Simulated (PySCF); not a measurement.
**A survey of ³¹P NMR shifts**

PySCF calculation with NMR shieldings at PBE0/pcSseg-1/GIAO and GFN2-xTB geometry; equivalent nuclei averaged, no solvent model, single conformer, non-relativistic.

Shieldings were converted by a linear fit to measured shifts: ³¹P: δ = 270.09 − 0.828σ (rms 18.1 ppm, 64 shifts vs H3PO4, solution or neat liquid). A few per cent of atoms miss by over 2 rms, more outside the fitted compound classes.

Task: Give the ³¹P shifts of `CCc1ccpc(C)p1`, `CC(C)c1cpcpc1`, `O=C=PCCP`, `Cc1ccpcc1C#N`, `CC(C)c1cpccp1`.

Result: 
```csv
compound,environment,δ (ppm)
[CH3:1][CH2:2][c:3]1[cH:4][cH:5][p:6][c:7]([CH3:8])[p:9]1,"P9: phosphorus bonded to 2 C, in a 6-membered ring",219.5
[CH3:1][CH2:2][c:3]1[cH:4][cH:5][p:6][c:7]([CH3:8])[p:9]1,"P6: phosphorus bonded to 2 C, in a 6-membered ring",209.7
CC(C)c1cpcpc1,"phosphorus bonded to 2 C, in a 6-membered ring (×2)",231.8
[O:1]=[C:2]=[P:3][CH2:4][CH2:5][PH2:6],"P6: phosphorus bonded to C, 2 H",-151.7
[O:1]=[C:2]=[P:3][CH2:4][CH2:5][PH2:6],P3: phosphorus bonded to 2 C,-195.5
Cc1ccpcc1C#N,"phosphorus bonded to 2 C, in a 6-membered ring",184.9
[CH3:1][CH:2]([CH3:3])[c:4]1[cH:5][p:6][cH:7][cH:8][p:9]1,"P6: phosphorus bonded to 2 C, in a 6-membered ring",217.7
[CH3:1][CH:2]([CH3:3])[c:4]1[cH:5][p:6][cH:7][cH:8][p:9]1,"P9: phosphorus bonded to 2 C, in a 6-membered ring",210.9
```

Task: Order these by ³¹P shift, lowest first.
A. O=[P@@H]1C[C@H]1C(F)(F)F
B. Cc1cccc(C#N)p1
C. C=CP(C)(C)=N
D. Cc1pcccc1C#N
E. O=P1(C(F)(F)F)CC1

Result: A (-73.8 ppm, phosphorus bonded to 2 C, O, H, in a 3-membered ring), E (-56.2 ppm, phosphorus bonded to 3 C, O, in a 3-membered ring), C (-5.5 ppm, phosphorus bonded to 3 C, N), D (197.6 ppm, phosphorus bonded to 2 C, in a 6-membered ring), B (221.3 ppm, phosphorus bonded to 2 C, in a 6-membered ring).

Run times: 10 timed runs behind this (PBE0/pcSseg-1 NMR shielding; inputs of 12 to 19 atoms) took 16 s to 1.8 min of wall time each (median 30 s), on one thread of various AMD EPYC and Arm Neoverse processors (where recorded). Some hosts were shared with other jobs, which can slow a run.
